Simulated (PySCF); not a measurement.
Species: Mo(IH)(CO)5, C8H4MoN2O5 (singlet state).
Structure used (PBE0-D3(BJ)/def2-SVP), in Å, numbered top down from 1:
```xyz
20
C8H4MoN2O5 angstrom
Mo    -0.0040   -0.0008   -1.3912
C     -0.0079    0.0009    0.8246
N     -0.6786   -0.8154    1.6708
C     -0.4427   -0.5226    2.9977
C      0.4182    0.5273    2.9989
N      0.6603    0.8174    1.6727
H     -1.2836   -1.5529    1.3341
H     -0.8938   -1.0740    3.8172
H      0.8670    1.0786    3.8198
H      1.2644    1.5563    1.3374
C     -0.0001   -0.0055   -3.4049
O      0.0022   -0.0093   -4.5541
C      2.0359    0.0090   -1.3740
O      3.1827    0.0223   -1.3645
C     -2.0434   -0.0044   -1.3826
O     -3.1904   -0.0091   -1.3782
C     -0.0154    2.0370   -1.3865
O     -0.0176    3.1845   -1.3829
C      0.0051   -2.0389   -1.3811
O      0.0038   -3.1864   -1.3738
```

Computed at PBE0/pcSseg-1 (def2-TZVP on Mo) (PySCF, non-relativistic but for the core potentials past Kr), with Q(14N) = 0.02044 b, Q(17O) = −0.0256 b: N3, 14N (I = 1): χzz = -2.670 MHz, η = 0.231; O12, 17O (I = 5/2): χzz = 1.035 MHz, η = 0.115; O14, 17O (I = 5/2): χzz = 1.419 MHz, η = 0.303; O18, 17O (I = 5/2): χzz = 1.389 MHz, η = 0.283.

**Question.** Find the zero-field quadrupole resonance frequencies of 14N at N3.

**Answer.** From ν± = (3/4)|χ|(1 ± η/3) and ν0 = |χ|η/2: ν+ 2.157 MHz, ν− 1.848 MHz, ν0 0.308 MHz (nitrogen bonded to 2 C and H).

**Question.** Find the zero-field quadrupole resonance frequencies of 17O at O12.

**Answer.** From the eigenvalues of H = χ/[4I(2I − 1)] × [3Iz² − I(I + 1) + η(Ix² − Iy²)], steps between neighbouring levels, labelled as for η = 0: ±1/2↔±3/2 0.157 MHz, ±3/2↔±5/2 0.310 MHz (oxygen bonded to C).

**Question.** Where would the pure quadrupole (NQR) lines of 17O at O14 fall for the rigid, isolated species?

**Answer.** From the eigenvalues of H = χ/[4I(2I − 1)] × [3Iz² − I(I + 1) + η(Ix² − Iy²)], steps between neighbouring levels, labelled as for η = 0: ±1/2↔±3/2 0.233 MHz, ±3/2↔±5/2 0.418 MHz (oxygen bonded to C).

**Question.** Find the zero-field quadrupole resonance frequencies of 17O at O18.

**Answer.** From the eigenvalues of H = χ/[4I(2I − 1)] × [3Iz² − I(I + 1) + η(Ix² − Iy²)], steps between neighbouring levels, labelled as for η = 0: ±1/2↔±3/2 0.226 MHz, ±3/2↔±5/2 0.410 MHz (oxygen bonded to C).

In a crystal, neighbours and librations shift these lines. Atoms past krypton carry effective core potentials; spin–orbit coupling is left out. A larger basis could move these couplings by a tenth or more.

The run behind these numbers computed NMR shieldings as well. The run took 2.2 min wall, 5.0 min CPU (grids of density and orbitals included) on 2 threads of an Intel Xeon Platinum 8259CL at 2.50 GHz, no GPU, shared host with 96 logical CPUs at a one-minute load of 46, and the process peaked at 2.5 GiB of memory.
